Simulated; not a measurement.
Reactions of FH₆NSi₃, SMILES `F[Si]N([SiH3])[SiH3]`.

Isolated molecules relaxed with PBE0-D4/def2-TZVP; ΔE leaves out vibrations. CCSD(T)/CBS adds triple-zeta CCSD(T) − MP2 to the extrapolated MP2 energy (def2 sets, frozen cores). This one scheme is used for every species, atoms too. DFT in def2-TZVPP. Open shells (•) are unrestricted, without spin–orbit coupling. Spin–orbit coupling would lower the free atoms: a little for F, Si. For Br outer-core shells are correlated without core-valence functions, so the limit isn't a true one: a few kJ/mol of doubt a bond, and 10 to 20 or more in all where bonds break to atoms. Scalar relativity is left out up to krypton. One conformer a species, not always the lowest.

| reaction | CCSD(T)/CBS(def2) (kcal/mol) |
| --- | --- |
| `F[Si]N([SiH3])[SiH3]` + CH₃OH → `CO[Si]F` + `[SiH3]N[SiH3]` | -9.2 |
| `F[Si]N([SiH3])[SiH3]` + H₂ → `[SiH]N([SiH3])[SiH3]` + H–F | ? |
| `F[Si]N([SiH3])[SiH3]` + `O[SiH3]` → `F[Si]O[SiH3]` + `[SiH3]N[SiH3]` | -11.3 |
| `F[Si]N([SiH3])[SiH3]` + H₂S → `[SiH3]N([SiH3])[Si]S` + H–F | ? |
| `F[Si]N([SiH3])[SiH3]` + NH₃ → `N[Si]N([SiH3])[SiH3]` + H–F | 18.6 |
| `F[Si]N([SiH3])[SiH3]` + `CC` → `CC[Si]F` + `[SiH3]N[SiH3]` | ? |
| `F[Si]N([SiH3])[SiH3]` + H₂O → `O[Si]F` + `[SiH3]N[SiH3]` | -7.5 |
| `F[Si]N([SiH3])[SiH3]` + HBr → `[SiH3]N([SiH3])[Si]Br` + H–F | 8.1 |
| `F[Si]N([SiH3])[SiH3]` → F• + 6 H• + N• + 3 Si• | 883.7 |
| `F[Si]N([SiH3])[SiH3]` + HCl → `[SiH3]N([SiH3])[Si]Cl` + H–F | 8.6 |

Question: Fill in the missing values. (An estimate is asked.)

Answer: Computed: `F[Si]N([SiH3])[SiH3]` + H₂ → `[SiH]N([SiH3])[SiH3]` + H–F: +38.9 kcal/mol; `F[Si]N([SiH3])[SiH3]` + H₂S → `[SiH3]N([SiH3])[Si]S` + H–F: +20.3 kcal/mol; `F[Si]N([SiH3])[SiH3]` + `CC` → `CC[Si]F` + `[SiH3]N[SiH3]`: +33.6 kcal/mol.

Largest T1 diagnostic: 0.015, for `O[Si]F`.

Wall-clock times of runs on species here (2 to 13 atoms): PBE0-D4/def2-TZVPP single point (21 runs), 0.05 to 8.5 s each on 2 to 4 threads, plus one NVIDIA H100 GPU for one of the runs; PBE0-D4/def2-TZVP vibrational analysis (21 runs), 0.15 s to 7.4 min each on 2 to 4 threads, plus one NVIDIA H100 GPU for 2 of the runs. They ran on various AMD EPYC and Arm Neoverse processors (where recorded). Some hosts and some GPUs were shared, and the program was a development build.
